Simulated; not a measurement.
Values are calculated unless marked as measured or tabulated.
Problem. Successive ionisation energies (eV) of one element, from differences of total energies of ions in their ground configurations, starting at charge 66: 7714.6, 7886.1, 8059.0, 8233.1, 8408.5, 8585.1, 8762.8, 9234.4, 9387.5, 9540.9, 9694.5, 9848.0, 10001.1, 10310.9, 10445.8, 24231, 24638, 25047, 25457, 25866, 26272, 26838. Level of theory: non-relativistic Kohn-Sham, LDA (Slater exchange, Perdew-Wang correlation), spin-unpolarised, spherical densities, point nucleus; relativity is left out, which matters for an element this heavy (a radial shooting solver on a logarithmic mesh with Libxc functionals). Which element is it?

Solution. Protactinium (Z = 91). The first species listed is Pa66+ in [Ar] 3d7, the last Pa87+ in [He] 2s2.

Run times: 23 timed runs behind this took 0.02 to 0.05 s of wall time each (median 0.04 s), on one thread (processor not recorded).
